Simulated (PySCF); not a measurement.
A side-by-side comparison of computed properties.

First species: CH8F2Si3.
SMILES: `F[SiH2]C([SiH3])[SiH2]F`

Second species: CH8F2Si3.
InChI=1S/CH8F2Si3/c2-1(3)6(4)5/h1,6H,4-5H3

Levels: PBE0/def2-SVPD for dipole moment, HOMO energy, LUMO energy, HOMO–LUMO gap, static isotropic polarisability and electronic spatial extent ⟨r²⟩ about the centre of nuclear charge; TDDFT PBE0/def2-SVPD for lowest singlet excitation; TDA PBE0/def2-SVPD for lowest triplet excitation (Tamm–Dancoff); GFN2-xTB for rotational constant A and rotational constant C. Geometries: GFN2-xTB. Each species is one conformer at its optimised geometry, gas phase, non-relativistic unless stated. Electronic properties by PySCF.

Dipoles, sizes and rotational constants follow the conformer. The torsions of the flexible species, by atom-mapped SMILES:
- `[F:1][SiH2:2][CH:3]([SiH3:4])[SiH2:5][F:6]`: F1–Si2–C3–Si4 -60°, Si2–C3–Si5–F6 57°
- `[F:1][CH:2]([F:3])[SiH:4]([SiH3:5])[SiH3:6]`: F1–C2–Si4–Si5 60°

Q: Which of the two has the higher S1 energy, and by how much?

A: The first: 7.01 eV against 6.46 eV, a difference of 0.55 eV.

Q: Which of the two has the higher static isotropic polarisability, and by how much?

A: The second: 103.6 au against 88.4 au, a difference of 15.2 au.

Q: Which has the higher rotational constant A?

A: The first: 1.852 GHz against 1.729 GHz, a difference of 0.123 GHz.

Q: Which has the higher HOMO–LUMO gap?

A: The first: 8.30 eV against 7.55 eV, a difference of 0.75 eV.

Q: Which of the two has the higher dipole moment, and by how much?

A: The first: 2.13 D against 1.92 D, a difference of 0.21 D.

Q: Which of the two has the higher HOMO energy, and by how much?

A: The second: -8.41 eV against -8.97 eV, a difference of 0.56 eV.

Q: Which of the two has the higher rotational constant C, and by how much?

A: The first: 0.943 GHz against 0.894 GHz, a difference of 0.049 GHz.

Q: Which of the two has the higher LUMO energy, and by how much?

A: The first: -0.67 eV against -0.86 eV, a difference of 0.19 eV.

On the first: The principal polarisabilities are 75.4, 94.5 and 95.2 au; their mean is the isotropic value. A dipole of 2.13 D is allowed in C1, and pure rotational transitions are dipole-allowed.

On the second: In atomic units the dipole is 0.75 e·bohr (1 au = 2.5417 D).

Run times: of two timed runs behind this (TDDFT PBE0/def2-SVPD; inputs of 14 atoms), the shorter took 21 s of wall time and the longer 30 s, on one thread of Arm Neoverse V1 or Intel Xeon 6975P-C. The hosts were shared with other jobs.
